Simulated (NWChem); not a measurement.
Molecule: AlH₅S; SMILES of its parts S.[AlH3]

```xyz
7

Al     0.0273    -1.3916     0.0123
H      1.5402    -1.6246     0.4631
H     -1.1402    -1.4963     1.0951
H     -0.3453    -1.5739    -1.5308
S      0.1600     1.2099     0.0480
H      0.9222     1.4140    -1.0470
H     -0.9887     1.5047    -0.5964
```
Atoms are numbered in this order, from 1.

Results from NWChem. Geometry optimised at B3LYP/6-31G*; all other runs use it. Pople sets run with spherical d functions.

| quantity | level | value |
|---|---|---|
| charge (e), ESP S5 | Hartree-Fock/6-31G* | -0.18 |
| first state with f > 0.002 (eV), Al K edge, unshifted | PBE/def2-TZVP, TDA | … |
| dipole (D) | HCTH/407/def2-SVP | 3.87 |
| vertical, lowest excitation, singlet (eV) | LDA (Slater exchange, VWN5)/6-31+G*, full TDDFT | … |
| highest harmonic frequency (cm⁻¹) | B3LYP/6-31G* | 2710 |

**Question.** Fill in the missing entries.

**Answer.** 
- first state with f > 0.002 (eV), Al K edge, unshifted, value: 1505.3
- vertical, lowest excitation, singlet (eV), value: 4.89
